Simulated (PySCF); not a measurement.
C3H8OSi. Atoms are numbered in the order given.

```xyz
13

Si     0.6711     0.4651     0.9699
O      2.0067     0.0174     0.0755
C     -0.8352    -0.5857     0.5215
C     -0.9877    -0.6533    -0.9624
C     -1.7987     0.1067    -1.7044
H      1.0518     0.2677     2.3967
H      0.3168     1.8996     0.7240
H      1.9607     0.2104    -0.8655
H     -0.7016    -1.5917     0.9528
H     -1.7196    -0.1302     0.9988
H     -0.3308    -1.3684    -1.4746
H     -1.8214     0.0184    -2.7935
H     -2.4755     0.8373    -1.2492
```

Geometry: PBE0-D3(BJ)/def2-SVP. One conformer was computed; it need not be the lowest.

Calculation: HF/def2-TZVP run with PySCF.

Atomic charges (e):

```csv
atom,Mulliken,IAO,meta-Löwdin
Si1,0.63,___,1.06
O2,-0.66,___,-0.81
C3,-0.31,-0.57,-0.45
C4,-0.19,___,-0.07
C5,-0.29,-0.32,-0.27
H6,-0.07,___,-0.16
H7,-0.08,___,-0.17
H8,0.35,0.37,0.35
H9,0.12,0.14,0.11
H10,0.11,0.13,0.11
H11,0.13,___,0.10
H12,0.13,0.14,0.11
H13,0.12,0.13,0.10
```

Problem. Fill in the missing entries. (An estimate is asked for; the answer gives what the named calculation found.)

Solution. 
- Si1, IAO: 1.22
- O2, IAO: -0.86
- C4, IAO: -0.10
- H6, IAO: -0.19
- H7, IAO: -0.21
- H11, IAO: 0.13

Problem. Give the Mayer and Wiberg (Löwdin basis) orders of the bonds. (An estimate is asked for; the answer gives what the named calculation found.)

Solution. 
```
bond    Mayer  Wiberg
------  -----  ------
Si1–O2   1.04    1.59
Si1–C3   0.94    1.08
C3–C4    0.94    1.27
C4–C5    1.96    2.17
Si1–H6   0.97    0.94
Si1–H7   0.97    0.93
O2–H8    0.87    1.03
C3–H9    0.96    0.85
C3–H10   0.96    0.84
C4–H11   0.97    0.83
C5–H12   0.98    0.90
C5–H13   0.98    0.90
```
